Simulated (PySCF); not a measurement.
The same groups moved round the core (azulene boryl). All species are isolated molecules in the gas phase. One relaxed conformer stands for each flexible species; it need not be the lowest. Strings in code marks are SMILES.

The S1–T1 gap (TDA) from two functionals at the same geometries (PBE0-D3(BJ)/def2-SVP), both in PySCF: PBE-D3(BJ)/def2-TZVP and ωB97X-D3(BJ)/def2-TZVP. Excitations are Tamm–Dancoff values on a coarser integration grid. The basis has no diffuse functions, so Rydberg states are missing or too high.

| species | PBE-D3(BJ)/def2-TZVP (eV) |
|---|---|
| `c1c2-c(ccccc2)cc1B` | 0.45 |
| `Bc1ccc2cccc-2cc1` | 0.51 |
| `c1ccc2-c(c(cc2)B)cc1` | 0.38 |
| `Bc1cccc2cccc-2c1` | 0.58 |
| `c1cc(c2cccc-2cc1)B` | 0.46 |

Problem. What does ωB97X-D3(BJ)/def2-TZVP give for each?

Solution. 
- `c1c2-c(ccccc2)cc1B`: 0.55
- `Bc1ccc2cccc-2cc1`: 0.59
- `c1ccc2-c(c(cc2)B)cc1`: 0.43
- `Bc1cccc2cccc-2c1`: 0.56
- `c1cc(c2cccc-2cc1)B`: 0.53
Over these rows, drawn at random from the members with no instability flagged (it was tested for open shells, ions and some series alone), PBE minus ωB97X-D3(BJ): mean -0.05 eV, from -0.09 eV to +0.02 eV.
